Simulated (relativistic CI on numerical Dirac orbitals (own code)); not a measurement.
**What each ingredient does to the levels of Pa⁴³⁺**

Base calculation: Dirac-Coulomb-Breit CI, orbitals from a KLI potential per configuration, model QED, unscaled Slater integrals.

Configuration list (outside the closed core [Ar] 3d10): 4s2.4p6.4d10.4f2, 4s2.4p6.4d9.4f3, 4s2.4p6.4d10.4f.5s, 4s2.4p5.4d10.4f3, 4s2.4p6.4d10.4f.5p, 4s2.4p6.4d10.5s2, 4s.4p6.4d10.4f3, 4s2.4p6.4d10.5s.5p, 4s2.4p6.4d10.4f.5d, 4s2.4p6.4d9.4f2.5s, 4s2.4p6.4d10.5p2, 4s2.4p6.4d10.5s.5d, 4s2.4p6.4d10.4f.5f, 4s2.4p6.4d9.4f2.5p, 4s2.4p6.4d10.5p.5d, 4s2.4p6.4d10.4f.5g, 4s2.4p6.4d10.4f.6s, 4s2.4p6.4d10.5d2, 4s2.4p5.4d10.4f2.5s, 4s2.4p6.4d10.4f.6p, 4s2.4p6.4d10.4f.6d, 4s2.4p6.4d10.4f.6f, 4s2.4p6.4d10.4f.7s, 4s.4p6.4d10.4f.5s2, 4s2.4p6.4d10.4f.7p, 4s.4p6.4d10.4f2.5s, 4s.4p6.4d10.4f.5p2, 4p6.4d10.4f4, 4p6.4d9.4f5, 4p5.4d10.4f5, 4p6.4d10.4f2.5s2, 4p6.4d9.4f3.5s2, 4p5.4d10.4f3.5s2, 4p6.4d10.4f.5s2.5p, 4p6.4d10.4f.5s2.5d. Double excitations out of closed p, d and f shells are left out; levels of such configurations are missing from the list, as are those of other unlisted configurations, and high levels can miss mixing partners. These lack a partner that the ground configuration has and come out too high: 4s2.4p6.4d9.4f2.5s, 4s2.4p6.4d9.4f2.5p, 4s2.4p5.4d10.4f2.5s.

Variants: (1) configuration mixing switched off; (2) Breit term removed. Shifts of the energy above 4s2.4p6.4d10.4f2 3H_4, in cm⁻¹, for the lowest level and the first level of each name with at least 55 % of one term (blank where a level changes its place among those of its configuration and J or its character, or is not in the variant):

```csv
Level,Base,Δ(1),Δ(2)
4s2.4p6.4d10.4f2 3H_4,0,0,0
4s2.4p6.4d10.4f2 3F_2,35080,+1747,-1226
4s2.4p6.4d10.4f2 3H_5,107113,+3,+4300
4s2.4p6.4d10.4f2 3F_3,128252,+1133,+2884
4s2.4p6.4d10.4f2 3P_0,130637,+3694,-2421
4s2.4p6.4d10.4f2 3P_1,203821,+3933,+1043
4s2.4p6.4d10.4f2 3F_4,241987,+541,+7446
4s2.4p6.4d10.4f2 1S_0,405074,+2588,+3567
4s2.4p6.4d9.4f3 5G°_2,2294797,-1229,+4582
4s2.4p6.4d9.4f3 5D°_0,2375663,-1626,+3499
```

At this charge energies of transitions that change n are usually good to better than 1 %, and those within a shell (Δn = 0) to a few per cent.

Ionisation energy from the two ground configurations alone: base 2054.13 eV; Breit term removed 2054.66 eV. The NIST ASD value (theoretical) is 2060 eV.

LS names give the leading component of a level, which can be under half, so a name can repeat, a term be missing and a line seem to break the LS rules.

Run times: 3 timed runs behind this needed 3.7 to 5.1 s of wall time each, on one thread of Intel Xeon 6975P-C (Granite Rapids). The hosts were shared with other jobs, which can slow a run.
